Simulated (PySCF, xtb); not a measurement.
In(H)(vinyl)2 (C4H7In), SMILES C=[CH][InH][CH]=C.

GFN2-xTB in xtb at its own geometry gives an orbital gap of 3.72 eV and a dipole moment of 1.20 D.

Coordinates come from a B3LYP-D3(BJ)/def2-SVP optimisation. The structure was generated by enumeration; whether it is a known compound was not checked. The def2 effective core potentials stand for the cores of In; spin–orbit coupling is left out. The values are those of a single conformer.

Question: What does CAM-B3LYP/def2-TZVP (PySCF) give? (Estimate from the structure and the level; the computed values follow.)

Answer: gap 7.85 eV (levels -8.69 and -0.84 eV), dipole 0.55 D.
